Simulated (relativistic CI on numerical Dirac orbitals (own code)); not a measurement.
## Charge states of fermium

Computed by Dirac-Coulomb-Breit CI, KLI orbitals optimised for each configuration, QED by a radiative potential, valence Slater integrals scaled by 0.9 (own radial code, finite nucleus).

Each species is treated in one configuration, given outside its closed core. Radial values are for the open shell of highest l, unscaled and averaged over j; ζ includes the Breit term. Labels give the leading LS character, summed over repeated terms.

| Ion | Configuration | Its lowest level | LS weight (%) | g_J | g√(J(J+1)) | Next level | E (cm⁻¹) | ⟨r⟩ (bohr) | ⟨r²⟩ (bohr²) |
| --- | --- | --- | --- | --- | --- | --- | --- | --- | --- |
| Fm28+ | 4f14 5d4 | 3P_0 | 60 |  | 0.00 | 5D_1 | 131910 | 0.6523 | 0.4781 |
| Fm29+ | 4f14 5d3 | J = 3/2 (mixed) | 44 | 0.729 | 1.41 | 4F_5/2 | 136290 | 0.6472 | 0.4706 |
| Fm30+ | 4f14 5d2 | 3F_2 | 73 | 0.770 | 1.89 | 3P_0 | 44904 | 0.6422 | 0.4634 |
| Fm31+ | 4f14 5d | 2D_3/2 | 100 | 0.796 | 1.54 | 2D_5/2 | 161950 | 0.6372 | 0.4564 |
| Fm32+ | 4f14 | 1S_0 | 100 |  | 0.00 |  |  |  |  |
| Fm33+ | 4d10 4f14 5s2 5p5 | 2P°_3/2 | 100 | 1.331 | 2.58 | 2P°_1/2 | 962450 | 0.5799 | 0.3766 |
| Fm34+ | 4d10 4f14 5s2 5p4 | 3P_2 | 68 | 1.338 | 3.28 | 1S_0 | 50478 | 0.5764 | 0.3722 |
| Fm35+ | 4d10 4f14 5s2 5p3 | J = 3/2 (mixed) | 48 | 1.348 | 2.61 | 4S°_3/2 | 953050 | 0.5731 | 0.3679 |
| Fm36+ | 4d10 4f14 5s2 5p2 | 3P_0 | 69 |  | 0.00 | 3P_1 | 972970 | 0.5697 | 0.3636 |
| Fm37+ | 4d10 4f14 5s2 5p | 2P°_1/2 | 100 | 0.661 | 0.57 | 2P°_3/2 | 1.0202e+06 | 0.5664 | 0.3594 |
| Fm38+ | 4d10 4f14 5s2 | 1S_0 | 100 |  | 0.00 |  |  |  |  |
| Fm39+ | 4d10 4f14 5s | 2S_1/2 | 100 | 1.997 | 1.73 |  |  | 0.518 | 0.2994 |
| Fm40+ | 4d10 4f14 | 1S_0 | 100 |  | 0.00 |  |  |  |  |
| Fm41+ | 4d10 4f13 | 2F°_7/2 | 100 | 1.136 | 4.51 | 2F°_5/2 | 156880 | 0.2884 | 0.09527 |
| Fm42+ | 4d10 4f12 | 3H_6 | 94 | 1.149 | 7.45 | 3F_4 | 14102 | 0.2858 | 0.09348 |
| Fm43+ | 4d10 4f11 | 4I°_15/2 | 78 | 1.162 | 9.28 | J = 9/2 (mixed) | 38395 | 0.2834 | 0.09175 |
| Fm44+ | 4d10 4f10 | 5I_8 | 53 | 1.172 | 9.94 | J = 5 (mixed) | 52651 | 0.2809 | 0.09008 |
| Fm45+ | 4d10 4f9 | ? | ? | ? | ? | ? | ? | ? | ? |
| Fm46+ | 4d10 4f8 | J = 6 (mixed) | 31 | 1.227 | 7.95 | J = 4 (mixed) | 13284 | 0.2762 | 0.08689 |
| Fm47+ | 4d10 4f7 | J = 7/2 (mixed) | 21 | 1.303 | 5.17 | J = 7/2 (mixed) | 119460 | 0.2739 | 0.08537 |
| Fm48+ | 4d10 4f6 | J = 0 (mixed) | 44 |  | 0.00 | 5D_1 | 143910 | 0.2717 | 0.0839 |
| Fm49+ | 4d10 4f5 | J = 5/2 (mixed) | 35 | 0.751 | 2.22 | J = 7/2 (mixed) | 147530 | 0.2695 | 0.08247 |
| Fm50+ | 4d10 4f4 | J = 4 (mixed) | 39 | 0.774 | 3.46 | J = 2 (mixed) | 49455 | 0.2673 | 0.08108 |
| Fm51+ | 4d10 4f3 | 4I°_9/2 | 58 | 0.813 | 4.04 | J = 3/2 (mixed) | 66544 | 0.2652 | 0.07974 |

(1) Fill in the row of Fm45+.

## Answers

(1) Its lowest level J = 15/2 (mixed); LS weight (%) 39; g_J 1.188; g√(J(J+1)) 9.49; Next level J = 9/2 (mixed); E (cm⁻¹) 33863; ⟨r⟩ (bohr) 0.2785; ⟨r²⟩ (bohr²) 0.08846.

Timing: 24 timed runs behind this took 0.06 to 0.12 s of wall time each (median 0.08 s), on one thread (processor not recorded).
